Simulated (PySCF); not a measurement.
## Radial density of Fm(3+) (fermium, charge +3)

UHF, [Rn] 5f11, one real determinant. Calculation: PySCF 2.14, in cc-pVDZ-X2C (9s8p6d4f1g, 100 functions); the spin-free X2C one-electron Hamiltonian (Gaussian nucleus).

| r (bohr) | 4πr²ρ (e/bohr) | 4πr²(ρα − ρβ) |
| --- | --- | --- |
| 0.0111 | 137.6 | 0.0011 |
| 0.0187 | 136.9 | 0.0027 |
| 0.0314 | 196.1 | 0.0027 |
| 0.0529 | 171.7 | 0.0051 |
| 0.0889 | 184.7 | 0.1293 |
| 0.150 | 147.3 | 0.6917 |
| 0.252 | 147.5 | 0.7444 |
| 0.423 | 62.39 | 0.2051 |
| 0.712 | 46.05 | 3.2143 |
| 1.20 | 18.40 | 2.2066 |
| 2.01 | 3.915 | 0.2266 |
| 3.39 | 0.09178 | -0.0016 |
| 5.70 | 0.0001481 | 0.0000 |

Densities and radii are taken from the X2C orbitals without a picture-change correction, which distorts them close to the nucleus.

⟨L²⟩ = 34.03 against 42 for a pure I term, so this real determinant mixes terms. Spin-orbit coupling, absent here, splits the open shell strongly.
